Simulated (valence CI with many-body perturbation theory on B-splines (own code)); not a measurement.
**Questions on Og⁵³⁺**

Calculated by relativistic CI+MBPT: five valence electrons over a frozen Dirac-Fock core [Kr] 4d10 4f14, radial functions for each j: 9 s, 9 p, 8 d, 6 f, 3 g, 1 h, with the one-electron correlation potential Σ1 (screened to all orders), the two-electron term Σ2, the three-electron term Σ3, Breit, model QED; selected single and double excitations, second order for the rest, scaled by the run's own slope (own B-spline code, finite nucleus).

The last digits are not significant, and no measured levels were compared; by estimate large intervals hold to a few tenths of a per cent, small ones and those within an open d or f shell to about a per cent. The list stops below the first excitations out of the core. The start configuration was taken from a lighter ion of the sequence.

Levels are named by their leading jj configuration (3d3/2^4 stands for four electrons in 3d with j = 3/2), which in mixed levels can hold well under half, so a name can repeat and another be missing.

Rates and lifetimes use the calculated energies. Strong lines usually hold to 10 to 20 %, long lifetimes can be off by a factor of two.

Problem. What is the ground level?

Solution. (5s^2 5p1/2^2 5p3/2) J=3/2, composition 49 % 5s2 5p3 2P° + 28 % 5s2 5p3 2D° + 23 % 5s2 5p3 4S°, g = 1.334.

Problem. What is the ionisation energy?

Solution. 2426.3 eV.

Problem. Where does the other parity begin?

Solution. At (5s^2 5p1/2^2 5d3/2) J=3/2, 13.988 Ry.

Problem. How well does LS coupling describe the low levels?

Solution. Among the lowest 6 levels the leading LS term, summed over configurations, holds 64 % on average. For single configurations the figures are 64 % in LS and 100 % in jj coupling. Terms mix most in the J = 5/2 level at 18.994 Ry, where the leading one holds 36 %.

Problem. Among levels below 30.886 Ry, which E1 lines absorb most strongly from the ground level?

Solution. to (5s^2 5p1/2^2 5d5/2) J=5/2 at 4.798 nm, f = 0.616; to (5s^2 5p1/2^2 5d3/2) J=3/2 at 6.515 nm, f = 0.0471.

The run behind this took 80 s on one thread of Arm Neoverse V2. The host was shared with other jobs, which can slow a run.
